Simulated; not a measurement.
Consider the redistribution: `[SiH]Br` + `CO[Si](F)(Cl)Cl` → `CO[Si]Br` + `F[SiH](Cl)Cl`.

Calculated with an electronic-structure code (gas phase, PBE0-D4/def2-TZVP geometries, no zero-point term in ΔE). CCSD(T)/CBS is the MP2 limit (def2-TZVPP, def2-QZVPP) plus CCSD(T) − MP2 in def2-TZVPP, frozen cores. DFT in def2-TZVPP. For Br outer-core shells are correlated without core-valence functions, which leaves a few kJ/mol of doubt a bond. Scalar relativity is left out up to krypton. One conformer a species, not always the lowest.

| species | PBE-QIDH energy (Eh) |
| --- | --- |
| `[SiH]Br` | -2863.42298 |
| `CO[Si](F)(Cl)Cl` | -1424.30542 |
| `CO[Si]Br` | -2977.93314 |
| `F[SiH](Cl)Cl` | -1309.81592 |

Q: Work out ΔE.

A: ΔE = (-2977.93314) + (-1309.81592) − (-2863.42298) − (-1424.30542) = -0.02066 Eh = -54.2 kJ/mol. CCSD(T)/CBS gives -53.6 kJ/mol.

Q: What do rigid-rotor, harmonic-oscillator terms from PBE0-D4/def2-TZVP frequencies (298.15 K, 1 bar) make of the CCSD(T)/CBS value? (Best estimate.)

A: the program gave: ΔZPE = +5.0 kJ/mol, ΔH = -50.1 kJ/mol, ΔS = 1 J/(mol·K), ΔG = -50.5 kJ/mol.

Largest T1 diagnostic among the species: 0.012.

Leaving LDA and LC-ωPBE aside and taking each functional with its dispersion term where it has one, the values, not all of them listed here, spread over 14.5 kJ/mol, from BLYP-D4 to B97M-V. In def2-TZVPP, CCSD(T) changes the Hartree–Fock value by −9.0 kJ/mol (the triples alone add −3.1 kJ/mol) and MP2 changes it by −15.9 kJ/mol.

Wall-clock times of runs on species here (3 to 9 atoms): BLYP-D4/def2-TZVPP single point (4 runs), 0.8 to 3 s each on 2 to 4 threads; B97M-V/def2-TZVPP single point (4 runs), 3.6 to 15 s each on 2 to 4 threads; CCSD(T)/def2-QZVPP single point, 24 s on 2 threads; PBE0-D4/def2-TZVP vibrational analysis (4 runs), 13 s to 2.3 min each on 2 to 4 threads. The processor wasn't recorded. The program was a development build.
